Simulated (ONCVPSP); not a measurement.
Building the ONCV potential for terbium (PBE, scalar-relativistic).

```
Element                 : terbium
Generator               : ONCVPSP 4.0.1
Type                    : optimised norm-conserving Vanderbilt (ONCV)
Functional              : PBE
Relativity              : scalar-relativistic
Frozen core             : [Kr] 4d10
Valence charge          : 19
Reference configuration : 4f9 5s2 5p6 6s2
Partial waves           : 5s+6s: rc 1.90 bohr, ncon 4, nbas 8, qcut 5.7 1/bohr, 2 projectors; 5p: rc 2.20 bohr, ncon 4, nbas 9, qcut 5.4 1/bohr, 3 projectors, debl 0.6 Ha; d scattering state at 0.47 Ha: rc 1.85 bohr, ncon 4, nbas 7, qcut 5.8 1/bohr, 1 projector; 4f: rc 1.10 bohr, ncon 3, nbas 7, qcut 15.7 1/bohr, 2 projectors, debl 1 Ha
Local potential         : polynomial inside 1.00 bohr (lpopt 5, dvloc0 0 Ha)
Core correction         : polynomial model core, fcfact 0.45
```

All-electron outer shells of the reference configuration (PBE, scalar-relativistic, ld1.x):

| shell | level (eV) | outermost node (bohr) | outermost maximum (bohr) |
| --- | --- | --- | --- |
| 5s | -47.48 | 0.64 | 1.18 |
| 5p | -24.83 | 0.69 | 1.35 |
| 6s | -3.70 | 1.60 | 3.54 |
| 4f | -3.03 | – | 0.56 |

(1) Does this generation succeed?

Answers

(1) No. ONCVPSP 4.0.1 stopped with "sratom123: lschfb convergence ERROR n,l,iter= 4 3 4": the all-electron bound-state solver failed for one shell.

Cost: the ONCVPSP run behind this lasted 0.05 s of wall time on one thread (processor not recorded).
